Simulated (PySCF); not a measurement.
C₆ coefficients of unlike pairs at revPBE

Calculated with PySCF 2.14 from the dipole response of each species, C₆(A,B) = (3/π) ∫ α_A(iu) α_B(iu) du, in atomic units, from isotropic polarisabilities. For ions this is the dispersion term alone; charge-induced terms of lower order in 1/R come first.

```csv
species,configuration,basis,relativity,α (bohr³),C₆ (like pair)
In(2+),[Kr] 4d10 5s1 (2S),aug-cc-pV5Z-PP with ECP28MDF (8s8p6d4f3g2h),core potential,13.33,62.07
Rn+,[Xe] 4f14 5d10 6s2 6p5 (2P),"aug-cc-pVQZ-PP with one added diffuse shell each of s, p, d, f, g type with ECP60MDF (8s8p6d4f3g)",core potential,22.62,229.0
Fr+,[Rn] (1S),aug-cc-pVTZ-X2C (10s9p7d4f),spin-free X2C,20.21,202.4
Fe,[Ar] 3d6 4s2 (5D),"x2c-QZVPPall with one added diffuse shell each of s, p, d, f, g type (12s8p6d5f3g)",spin-free X2C,63.27,570.6
```

(1) Estimate C₆ for Fr+ with Rn+.

No spin-orbit coupling is included.

The other pairs:

```csv
pair,C₆
"Fr+, In(2+)",111.0
"Fe, In(2+)",171.7
"Fe, Rn+",320.4
"Rn+, In(2+)",118.6
"Fe, Fr+",295.3
```

## Answers

(1) The integral gives 215.0. The combination rule 2 C_A C_B / (C_A α_B/α_A + C_B α_A/α_B) gives 215.0 and the geometric mean 215.3.
